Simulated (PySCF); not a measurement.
C3H7BeBr. Atoms are numbered in the order given.

```xyz
12

Be    -0.2089    -0.2000     0.0000
Br     1.7454     0.0270     0.0000
C     -1.8822    -0.4002     0.0000
C     -2.5454     0.1578     1.2657
C     -2.5454     0.1578    -1.2657
H     -2.0400    -1.4993     0.0000
H     -3.6327    -0.0395     1.2704
H     -2.4219     1.2513     1.3421
H     -2.1320    -0.2814     2.1879
H     -2.1320    -0.2814    -2.1879
H     -3.6327    -0.0395    -1.2704
H     -2.4219     1.2513    -1.3421
```

Geometry optimised at PBE0-D3(BJ)/def2-SVP. One conformer was computed; it need not be the lowest.

Vertical ionisation energy (IE) and electron affinity (EA) in eV. Rows of orbital energies are one-electron estimates. Where ΔSCF, EOM or ADC give a negative EA the extra electron is unbound and the value depends on the basis.

```csv
level,IE,EA
"−ε(HOMO), −ε(LUMO), PBE0/def2-TZVP (PySCF)",[?],[?]
"−ε(HOMO), −ε(LUMO), PBE/def2-TZVP (PySCF)",6.35,0.99
```

Question: Fill in the missing entries. (The exact figures need the calculation; the answer reports its results.)

Answer: 
- −ε(HOMO), −ε(LUMO), PBE0/def2-TZVP (PySCF), IE: 7.65
- −ε(HOMO), −ε(LUMO), PBE0/def2-TZVP (PySCF), EA: 0.21
